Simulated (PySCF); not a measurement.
Compound: C₂H₄Cl₂NSi₂ (doublet state).
Z-matrix (Å and degrees, GFN2-xTB geometry), rows numbered from 1:
```
N 
Si  1  1.7218
C   2  1.9046  1  120.93
C   3  1.3207  2  107.11  1  -111.60
Cl  4  1.7171  3  129.16  2  -179.51
Si  4  1.9494  3  103.37  2     0.40
Cl  6  2.0215  2  121.15  1    12.89
H   1  1.0073  2  119.71  3   -90.03
H   1  1.0077  2  119.44  3    50.74
H   2  1.4582  1  104.63  3   132.31
H   6  1.4587  2  126.91  1  -140.23
```

The hyperfine couplings belong to this conformer and change with its torsions.

The species is `ClC1[Si@@H]([Si@@H]([C]=1)N)Cl` [radical].

Method: UKS B3LYP, pcH-1 on C Cl H N Si, non-relativistic, mean-field spin-orbit, GIAO in PySCF. The structure is a single GFN2-xTB conformer in the gas phase; no vibrational or solvent corrections. Couplings are sensitive to structure, and on GFN2-xTB geometries they can be far from those on DFT ones. Stability of the SCF solution: not tested.

Principal values of hyperfine tensors in MHz (contact, dipolar and spin–orbit terms together), for some of the nuclei:

```tsv
atom	isotope	A1	A2	A3
Si6	29Si	-278.47	-262.27	-257.09
C3	13C	181.70	195.74	381.78
H11	1H	79.11	80.38	83.38
Si2	29Si	-62.91	-34.86	-31.20
C4	13C	-50.04	-37.46	-9.40
Cl5	35Cl	9.17	12.92	39.85
H10	1H	-6.53	-5.66	1.43
H8	1H	-2.45	-1.73	1.58
```

Problem. Give the isotropic coupling of each nucleus in MHz and in mT (g = 2.0001), and the anisotropic part.

Solution. a_iso is a third of the trace, T = A − a_iso, and a(mT) = a(MHz)/(g × 13.996). The tensors hold a spin–orbit part: the run splits a_iso into a_FC + a_SO, and T includes its anisotropic share.

| atom | a_iso (MHz) | a_FC | a_SO | a_iso (mT) | T1 | T2 | T3 |
| --- | --- | --- | --- | --- | --- | --- | --- |
| Si6 | -265.95 | -266.03 | 0.08 | -9.500 | -12.53 | 3.67 | 8.86 |
| C3 | 253.08 | 253.28 | -0.21 | 9.040 | -71.37 | -57.33 | 128.71 |
| H11 | 80.96 | 80.96 | 0.00 | 2.892 | -1.85 | -0.58 | 2.42 |
| Si2 | -42.99 | -42.98 | -0.01 | -1.536 | -19.92 | 8.13 | 11.79 |
| C4 | -32.30 | -32.24 | -0.06 | -1.154 | -17.73 | -5.16 | 22.90 |
| Cl5 | 20.65 | 20.33 | 0.32 | 0.737 | -11.48 | -7.73 | 19.21 |
| H10 | -3.59 | -3.59 | 0.00 | -0.128 | -2.94 | -2.08 | 5.02 |
| H8 | -0.87 | -0.87 | 0.00 | -0.031 | -1.58 | -0.86 | 2.45 |

Problem. What spin density at the nucleus of Si6 lies behind its contact coupling (g_N = -1.11058)?

Solution. a_FC = 800.24 MHz bohr³ × g_N × ρ(0)/(2S). With a_FC = -266.03 MHz and 2S = 1, ρ(0) = 0.2993 bohr⁻³. The nuclear moment is negative, so coupling and spin density have opposite signs.

Problem. Cl7 (35Cl, g_N = 0.54792) isn't in the table. Its spin density at the nucleus is 0.01518 bohr⁻³. What is its contact coupling?

Solution. By the same relation, a_FC = 6.66 MHz. The spin–orbit term adds +0.09 MHz. Its full tensor has the principal values 1.49, 2.25, 16.51 MHz.

Problem. Name the largest traceless tensor T of the table and describe it.

Solution. C3: -71.4, -57.3, 128.7 MHz (the dipolar term alone has -71.0, -57.5, 128.5), rhombic: the two smaller values differ by 11 % of the largest.

Problem. In a single crystal, with the field along each principal axis of the tensor of Si6 in turn, what first-order splitting does this nucleus give (isotropic g, quadrupole terms neglected)?

Solution. 2 lines (I = 1/2), spaced by |A_i|/(g × 13.996): 9.95, 9.37, 9.18 mT along the axes of A1, A2 and A3.

On one thread of an Arm Neoverse N1, no GPU, on a shared host, this took 2.2 min of wall time (with the writing of density and orbital grids) and 0.97 GiB of memory at its peak.
